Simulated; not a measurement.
Cf II, 97 electrons, occupied as [Rn] 5f10 7d1 (not the ground configuration).

All-electron calculation, scalar-relativistic Kohn-Sham, r2SCAN, spin-polarised, spherical densities, finite nucleus; open shells are filled with parallel spins first (spin-orbit coupling, left out, can overturn this in heavy ions); meta-GGA in the generalised Kohn-Sham scheme; Fermi nuclear charge, rms radius 5.84 fm (estimated from 0.836 A^(1/3) + 0.57 fm). Program: a radial shooting solver on a logarithmic mesh with Libxc functionals.

Energy parts (eV):
part                       energy
total                  -895702.07
kinetic                1082808.48
electron-nucleus      -2293609.93
Hartree                 329520.67
exchange-correlation    -14421.30

Orbitals (lengths in bohr, moments of r in powers of bohr):
orbital  occ.  eigenvalue (eV)       <r^4>      <r^2>      <r>
1s up       1        -135642.3   1.390e-07  0.0002180  0.01240
1s down     1        -135642.3   1.390e-07  0.0002180  0.01240
2s up       1        -26043.13  0.00001841   0.003226  0.05198
2s down     1        -26043.12  0.00001841   0.003226  0.05198
2p up       3        -21125.87  0.00001796   0.002992  0.04935
2p down     3        -21125.86  0.00001796   0.002992  0.04935
3s up       1        -6730.241   0.0006462    0.02067   0.1342
3s down     1        -6729.499   0.0006461    0.02067   0.1342
3p up       3        -5381.110   0.0008124    0.02277   0.1400
3p down     3        -5380.323   0.0008123    0.02277   0.1400
3d up       5        -4318.502   0.0006346    0.01910   0.1279
3d down     5        -4317.900   0.0006345    0.01910   0.1279
4s up       1        -1792.209     0.01262    0.09406   0.2888
4s down     1        -1791.872     0.01262    0.09409   0.2888
4p up       3        -1351.302     0.01809     0.1116   0.3136
4p down     3        -1351.101     0.01809     0.1116   0.3136
4d up       5        -944.5953     0.02238     0.1210   0.3245
4d down     5        -944.3342     0.02236     0.1210   0.3245
4f up       7        -528.8639     0.02345     0.1160   0.3157
4f down     7        -528.2656     0.02339     0.1159   0.3157
5s up       1        -417.3486      0.2141     0.3916   0.5921
5s down     1        -415.3331      0.2121     0.3898   0.5907
5p up       3        -278.1734      0.3584     0.5020   0.6690
5p down     3        -275.3704      0.3553     0.4996   0.6673
5d up       5        -140.4928      0.6997     0.6814   0.7747
5d down     5        -137.1429      0.6987     0.6796   0.7733
5f up       7         -15.4799       6.226      1.671    1.164
5f down     3         -12.4134       8.010      1.820    1.204
6s up       1         -68.7666       5.210      1.901    1.304
6s down     1         -66.1659       5.464      1.941    1.317
6p up       3         -35.9266       13.49      2.998    1.632
6p down     3         -34.2441       14.43      3.092    1.657
7d up       1          -3.4058        6618      68.69    7.850

The highest occupied level is 7d up at -3.406 eV. Summed over all electrons, <r^2> = 122.6 bohr^2, which gives a Langevin (diamagnetic) susceptibility term of -97.1 x 10^-6 cm^3/mol. The spin density at the nucleus is -9.5 e/bohr^3 (1s 0.1, 2s -1.5, 3s -26.7, 4s 34.7, 5s -101.7, 6s 85.7). Spin moment in Bohr magnetons: 5. The density falls to 0.001 e/bohr^3 at r = 3.56 bohr. The electron density at the nucleus is 1.149e+07 e/bohr^3 (large components only).

The calculation behind this took 0.29 s of wall time on one thread (processor not recorded).
